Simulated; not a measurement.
Born–Oppenheimer molecular dynamics of F$_{3}$GeHO (6 atoms, charge 0, multiplicity 1). It starts from a relaxed structure.

Method: RHF/def2-SVP.

```json
{
 "ensemble": "NVT, Nosé–Hoover chain",
 "time step": "0.5 fs",
 "steps asked": "250",
 "set temperature": "400 K",
 "thermostat": "time constant 100 fs, chain length 3 (defaults)",
 "seed": "395184"
}
```

Frames 5 fs apart, positions in Å, forces in eV/Å.

Velocities at 60 fs (Å/ps):

```
Ge 0.38 -0.43 1.24
O -3.08 4.15 -3.48
H 7.58 6.80 -24.14
F 1.00 -2.73 -2.11
F -2.04 0.78 3.18
F 1.77 -0.25 -1.60
```

```xyz
6
Properties=species:S:1:pos:R:3:forces:R:3 time_fs=60 energy_less_start_eV=0.113 T=209
Ge -0.015 -0.020 0.031 0.43 0.91 -1.12
O -0.022 -0.142 1.721 -0.27 -0.13 0.34
H -0.516 -0.908 1.980 -0.05 -0.01 0.51
F 1.597 0.107 -0.487 -0.48 -0.32 -0.04
F -0.765 1.327 -0.681 0.12 -0.28 0.43
F -0.875 -1.340 -0.579 0.25 -0.17 -0.11
6
Properties=species:S:1:pos:R:3:forces:R:3 time_fs=65 energy_less_start_eV=0.143 T=159
Ge -0.012 -0.020 0.035 0.44 1.06 -2.03
O -0.038 -0.120 1.707 -0.79 -1.17 1.34
H -0.514 -0.924 1.947 0.45 0.84 0.37
F 1.599 0.091 -0.498 -0.55 -0.29 0.00
F -0.774 1.329 -0.662 0.18 -0.30 0.37
F -0.864 -1.342 -0.587 0.28 -0.14 -0.05
6
Properties=species:S:1:pos:R:3:forces:R:3 time_fs=70 energy_less_start_eV=0.070 T=308
Ge -0.008 -0.017 0.032 0.04 0.40 -1.43
O -0.061 -0.106 1.709 0.33 0.64 0.64
H -0.483 -0.870 2.038 -0.46 -0.74 0.62
F 1.594 0.072 -0.509 -0.34 -0.20 0.00
F -0.781 1.327 -0.639 0.11 -0.04 0.21
F -0.850 -1.346 -0.597 0.31 -0.05 -0.04
6
Properties=species:S:1:pos:R:3:forces:R:3 time_fs=75 energy_less_start_eV=0.038 T=384
Ge -0.003 -0.013 0.025 -0.51 -0.52 0.20
O -0.086 -0.093 1.725 -0.05 -0.20 0.51
H -0.469 -0.830 2.200 0.22 0.46 -0.54
F 1.585 0.049 -0.520 0.07 -0.09 -0.07
F -0.787 1.325 -0.612 -0.04 0.34 -0.02
F -0.831 -1.351 -0.607 0.30 0.01 -0.08
6
Properties=species:S:1:pos:R:3:forces:R:3 time_fs=80 energy_less_start_eV=0.087 T=304
Ge -0.001 -0.011 0.018 -0.88 -1.02 1.60
O -0.108 -0.077 1.745 0.32 0.38 -0.59
H -0.447 -0.765 2.307 0.05 0.05 -0.61
F 1.576 0.025 -0.533 0.41 0.00 -0.12
F -0.794 1.327 -0.585 -0.13 0.58 -0.18
F -0.808 -1.356 -0.618 0.23 0.01 -0.11
6
Properties=species:S:1:pos:R:3:forces:R:3 time_fs=85 energy_less_start_eV=0.103 T=287
Ge -0.001 -0.011 0.017 -0.87 -0.82 1.95
O -0.126 -0.052 1.755 0.81 1.32 -1.78
H -0.434 -0.732 2.308 -0.38 -0.98 0.22
F 1.572 -0.001 -0.547 0.41 0.08 -0.07
F -0.802 1.337 -0.559 -0.05 0.47 -0.21
F -0.782 -1.361 -0.631 0.09 -0.07 -0.11
6
Properties=species:S:1:pos:R:3:forces:R:3 time_fs=90 energy_less_start_eV=0.053 T=399
Ge -0.004 -0.014 0.021 -0.49 -0.09 1.09
O -0.136 -0.017 1.747 -0.04 -0.74 -0.14
H -0.445 -0.783 2.245 0.37 0.78 -0.76
F 1.573 -0.025 -0.562 0.08 0.14 0.07
F -0.811 1.352 -0.535 0.16 0.10 -0.19
F -0.754 -1.367 -0.646 -0.08 -0.18 -0.07
6
Properties=species:S:1:pos:R:3:forces:R:3 time_fs=95 energy_less_start_eV=0.065 T=396
Ge -0.008 -0.018 0.029 0.04 0.75 -0.46
O -0.142 0.018 1.730 0.18 -0.26 -0.13
H -0.428 -0.801 2.101 -0.05 -0.19 0.43
F 1.575 -0.048 -0.577 -0.34 0.20 0.26
F -0.819 1.369 -0.513 0.36 -0.32 -0.17
F -0.727 -1.375 -0.662 -0.19 -0.17 0.07
6
Properties=species:S:1:pos:R:3:forces:R:3 time_fs=100 energy_less_start_eV=0.160 T=226
Ge -0.013 -0.019 0.036 0.38 1.07 -1.85
O -0.148 0.045 1.713 0.05 -0.56 0.63
H -0.403 -0.805 2.030 -0.07 -0.20 0.79
F 1.573 -0.070 -0.589 -0.57 0.27 0.40
F -0.821 1.383 -0.493 0.44 -0.54 -0.21
F -0.701 -1.385 -0.678 -0.24 -0.03 0.23
6
Properties=species:S:1:pos:R:3:forces:R:3 time_fs=105 energy_less_start_eV=0.168 T=221
Ge -0.016 -0.017 0.037 0.32 0.58 -2.00
O -0.154 0.062 1.706 -0.28 -1.74 1.62
H -0.370 -0.792 2.107 0.31 1.10 -0.06
F 1.563 -0.088 -0.596 -0.45 0.36 0.41
F -0.819 1.390 -0.475 0.38 -0.46 -0.31
F -0.678 -1.396 -0.691 -0.28 0.16 0.33
6
Properties=species:S:1:pos:R:3:forces:R:3 time_fs=110 energy_less_start_eV=0.131 T=306
Ge -0.019 -0.013 0.031 0.00 -0.27 -0.69
O -0.162 0.063 1.717 0.23 0.52 -0.08
H -0.304 -0.686 2.251 -0.06 -0.85 0.53
F 1.548 -0.102 -0.598 -0.02 0.45 0.30
F -0.811 1.392 -0.461 0.19 -0.16 -0.41
F -0.657 -1.406 -0.701 -0.34 0.31 0.34
6
Properties=species:S:1:pos:R:3:forces:R:3 time_fs=115 energy_less_start_eV=0.186 T=213
Ge -0.021 -0.010 0.024 -0.28 -0.94 0.97
O -0.168 0.061 1.735 0.11 -0.18 -0.15
H -0.220 -0.616 2.404 0.14 0.09 -0.70
F 1.533 -0.111 -0.596 0.54 0.49 0.11
F -0.801 1.391 -0.451 -0.06 0.21 -0.51
F -0.641 -1.411 -0.706 -0.45 0.32 0.29
```

Of the whole run (125 fs, mean temperature of the second half 273 K): The conserved energy stayed within 0.12 meV per atom of its start (net change 0.1 meV per atom), so the integration is sound. The mean temperature of the second half is 32 % below the set value. A run of 0.12 ps of so small a system gives no equilibrium averages.

Time of the run: 2.7 min on 2 threads of Intel(R) Xeon(R) 6975P-C (Granite Rapids), on a shared host, peak memory 0.21 GiB.
